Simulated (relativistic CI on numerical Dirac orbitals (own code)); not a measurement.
## Md⁴⁸⁺: computed level list

Calculated at this level of theory: Dirac-Coulomb-Breit CI, separate exchange-only KLI orbitals for each configuration, model QED, unscaled Slater integrals (own radial code, finite nucleus).

Configuration list (outside the closed core [Ar] 3d10): 4s2.4p6.4d10.4f7, 4s2.4p6.4d9.4f8, 4s2.4p6.4d10.4f6.5s, 4s2.4p5.4d10.4f8, 4s2.4p6.4d10.4f6.5p, 4s2.4p6.4d10.4f5.5s2, 4s.4p6.4d10.4f8, 4s2.4p6.4d10.4f6.6s, 4p6.4d10.4f9, 4p6.4d10.4f7.5s2. Levels of other configurations are missing.

The lowest level is 4s2.4p6.4d10.4f7 4D°_7/2, with 21 % of that term; Hund's rules for 4s2.4p6.4d10.4f7 give 8S° with J = 7/2, of which the calculation keeps J, while another term leads.

```tsv
No.	Configuration	Term	J	E (eV)	%	Landé g	jj configuration (%)
1	4s2.4p6.4d10.4f7	4D°	7/2	0.0000	21	1.322	4f7/2 (87)
2	4s2.4p6.4d10.4f7	8S°	7/2	15.4086	24	1.298	4f5/2^5 4f7/2^2 (75)
3	4s2.4p6.4d10.4f7	4D°	5/2	22.4630	20	1.236	4f5/2^5 4f7/2^2 (94)
4	4s2.4p6.4d10.4f7	4H°	9/2	22.5461	23	1.130	4f5/2^5 4f7/2^2 (97)
5	4s2.4p6.4d10.4f7	4K°	17/2	24.2519	30	1.090	4f5/2^5 4f7/2^2 (95)
6	4s2.4p6.4d10.4f7	4D°	7/2	26.4708	14	1.168	4f5/2^5 4f7/2^2 (82)
7	4s2.4p6.4d10.4f7	2H°	11/2	26.6860	18	1.083	4f5/2^5 4f7/2^2 (92)
8	4s2.4p6.4d10.4f7	2I°	13/2	27.5020	22	1.073	4f5/2^5 4f7/2^2 (93)
9	4s2.4p6.4d10.4f7	6P°	3/2	28.0848	21	1.717	4f5/2^5 4f7/2^2 (80)
10	4s2.4p6.4d10.4f7	2G°	9/2	29.1955	16	1.121	4f5/2^5 4f7/2^2 (92)
11	4s2.4p6.4d10.4f7	4K°	15/2	30.2407	21	1.108	4f5/2^5 4f7/2^2 (86)
12	4s2.4p6.4d10.4f7	4H°	11/2	32.8894	20	1.146	4f5/2^5 4f7/2^2 (88)
13	4s2.4p6.4d10.4f7	4D°	5/2	33.1449	20	1.094	4f5/2^5 4f7/2^2 (82)
14	4s2.4p6.4d10.4f7	4H°	13/2	34.9679	20	1.120	4f5/2^5 4f7/2^2 (89)
15	4s2.4p6.4d10.4f7	4F°	7/2	35.2758	18	1.170	4f5/2^5 4f7/2^2 (53)
16	4s2.4p6.4d10.4f7	4D°	3/2	36.8684	31	0.867	4f5/2^5 4f7/2^2 (77)
17	4s2.4p6.4d10.4f7	2F°	7/2	36.8759	19	1.149	4f5/2^5 4f7/2^2 (57)
18	4s2.4p6.4d10.4f7	4D°	1/2	39.3360	59	0.266	4f5/2^5 4f7/2^2 (78)
19	4s2.4p6.4d10.4f7	4G°	9/2	39.8520	22	1.051	4f5/2^5 4f7/2^2 (75)
20	4s2.4p6.4d10.4f7	6D°	9/2	41.3469	25	1.166	4f5/2^4 4f7/2^3 (87)
21	4s2.4p6.4d10.4f7	6I°	17/2	42.5675	35	1.068	4f5/2^4 4f7/2^3 (93)
22	4s2.4p6.4d10.4f7	6P°	5/2	43.3775	36	1.275	4f5/2^4 4f7/2^3 (83)
23	4s2.4p6.4d10.4f7	6I°	11/2	43.7005	37	1.111	4f5/2^4 4f7/2^3 (90)
24	4s2.4p6.4d10.4f7	6D°	7/2	44.6446	27	1.093	4f5/2^4 4f7/2^3 (84)
25	4s2.4p6.4d10.4f7	6I°	13/2	45.1714	41	1.099	4f5/2^4 4f7/2^3 (85)
26	4s2.4p6.4d10.4f7	6I°	15/2	45.2419	34	1.109	4f5/2^4 4f7/2^3 (82)
27	4s2.4p6.4d10.4f7	2F°	5/2	45.6403	34	0.858	4f5/2^5 4f7/2^2 (54)
28	4s2.4p6.4d10.4f7	6D°	3/2	46.4595	17	1.298	4f5/2^4 4f7/2^3 (92)
29	4s2.4p6.4d10.4f7	2O°	23/2	46.8404	43	1.048	4f5/2^4 4f7/2^3 (99)
30	4s2.4p6.4d10.4f7	4N°	19/2	46.8539	32	1.045	4f5/2^4 4f7/2^3 (99)
31	4s2.4p6.4d10.4f7	6D°	1/2	47.3751	53	2.137	4f5/2^4 4f7/2^3 (85)
32	4s2.4p6.4d10.4f7	4H°	13/2	48.2125	29	1.077	4f5/2^4 4f7/2^3 (97)
33	4s2.4p6.4d10.4f7	4G°	9/2	48.5942	23	1.096	4f5/2^4 4f7/2^3 (92)
34	4s2.4p6.4d10.4f7	4K°	11/2	48.8496	24	1.072	4f5/2^4 4f7/2^3 (95)
35	4s2.4p6.4d10.4f7	6G°	7/2	48.8990	30	1.112	4f5/2^4 4f7/2^3 (95)
36	4s2.4p6.4d10.4f7	4N°	21/2	49.5672	32	1.046	4f5/2^4 4f7/2^3 (96)
37	4s2.4p6.4d10.4f7	6P°	3/2	49.7586	29	1.514	4f5/2^4 4f7/2^3 (68)
38	4s2.4p6.4d10.4f7	4L°	15/2	50.2473	32	1.030	4f5/2^4 4f7/2^3 (93)
39	4s2.4p6.4d10.4f7	4H°	11/2	50.5437	35	1.073	4f5/2^4 4f7/2^3 (97)
40	4s2.4p6.4d10.4f7	2F°	5/2	50.8451	21	1.024	4f5/2^4 4f7/2^3 (81)
41	4s2.4p6.4d10.4f7	6G°	9/2	51.5753	20	1.077	4f5/2^4 4f7/2^3 (91)
42	4s2.4p6.4d10.4f7	6G°	11/2	52.2527	23	1.068	4f5/2^4 4f7/2^3 (92)
43	4s2.4p6.4d10.4f7	4G°	7/2	52.4083	35	0.982	4f5/2^4 4f7/2^3 (92)
44	4s2.4p6.4d10.4f7	6F°	5/2	52.4293	24	1.056	4f5/2^4 4f7/2^3 (88)
45	4s2.4p6.4d10.4f7	4K°	15/2	52.5403	27	1.062	4f5/2^4 4f7/2^3 (98)
46	4s2.4p6.4d10.4f7	4I°	13/2	52.8285	16	1.081	4f5/2^4 4f7/2^3 (91)
47	4s2.4p6.4d10.4f7	4I°	15/2	52.9585	26	1.117	4f5/2^4 4f7/2^3 (96)
48	4s2.4p6.4d10.4f7	2H°	9/2	53.3041	34	0.970	4f5/2^4 4f7/2^3 (94)
49	4s2.4p6.4d10.4f7	2L°	17/2	53.6550	32	1.022	4f5/2^4 4f7/2^3 (93)
50	4s2.4p6.4d10.4f7	2M°	19/2	53.8034	30	1.051	4f5/2^4 4f7/2^3 (97)
51	4s2.4p6.4d10.4f7	2I°	13/2	54.3407	41	1.049	4f5/2^4 4f7/2^3 (96)
52	4s2.4p6.4d10.4f7	6F°	3/2	54.4791	29	0.784	4f5/2^4 4f7/2^3 (82)
53	4s2.4p6.4d10.4f7	4L°	17/2	54.6218	36	1.077	4f5/2^4 4f7/2^3 (98)
54	4s2.4p6.4d10.4f7	4H°	9/2	54.8480	28	1.065	4f5/2^4 4f7/2^3 (94)
55	4s2.4p6.4d10.4f7	4H°	11/2	55.0506	28	1.065	4f5/2^4 4f7/2^3 (91)
56	4s2.4p6.4d10.4f7	4H°	13/2	55.2145	19	1.053	4f5/2^4 4f7/2^3 (90)
57	4s2.4p6.4d10.4f7	4F°	7/2	55.4380	20	1.096	4f5/2^4 4f7/2^3 (85)
58	4s2.4p6.4d10.4f7	4D°	1/2	56.0137	60	0.483	4f5/2^4 4f7/2^3 (83)
59	4s2.4p6.4d10.4f7	4D°	3/2	56.2093	35	1.047	4f5/2^4 4f7/2^3 (74)
60	4s2.4p6.4d10.4f7	4G°	5/2	56.3495	42	0.756	4f5/2^4 4f7/2^3 (84)
61	4s2.4p6.4d10.4f7	4H°	7/2	56.6937	23	1.019	4f5/2^4 4f7/2^3 (88)
62	4s2.4p6.4d10.4f7	2I°	11/2	57.9335	23	1.022	4f5/2^4 4f7/2^3 (89)
63	4s2.4p6.4d10.4f7	2G°	7/2	58.1749	34	1.031	4f5/2^4 4f7/2^3 (67)
64	4s2.4p6.4d10.4f7	4D°	5/2	58.1907	41	1.275	4f5/2^4 4f7/2^3 (93)
65	4s2.4p6.4d10.4f7	2I°	13/2	58.4198	21	1.022	4f5/2^4 4f7/2^3 (91)
66	4s2.4p6.4d10.4f7	4K°	15/2	58.8021	29	1.047	4f5/2^4 4f7/2^3 (95)
67	4s2.4p6.4d10.4f7	4G°	9/2	59.6446	35	1.154	4f5/2^4 4f7/2^3 (86)
68	4s2.4p6.4d10.4f7	4H°	7/2	59.6785	19	1.178	4f5/2^3 4f7/2^4 (51)
69	4s2.4p6.4d10.4f7	4L°	17/2	59.6805	29	1.041	4f5/2^4 4f7/2^3 (88)
70	4s2.4p6.4d10.4f7	4L°	19/2	60.4744	39	1.065	4f5/2^4 4f7/2^3 (83)
```

Energies count from the lowest computed level; ° marks odd parity. Filled j subshells are mostly left out of the jj labels.

The mean weight of the leading LS term, summed over parents, in these 70 levels is 29 %, and that of the leading jj configuration (from the same eigenvectors) 86 %, so jj coupling describes them better and the LS labels are nominal.

At this charge energies of transitions that change n are usually good to better than 1 %, and those within a shell (Δn = 0) to a few per cent.

LS names give the leading component of a level, which can be under half, so a name can repeat, a term be missing and a line seem to break the LS rules.

Cost: the run behind this took 12 s on one thread (processor not recorded).
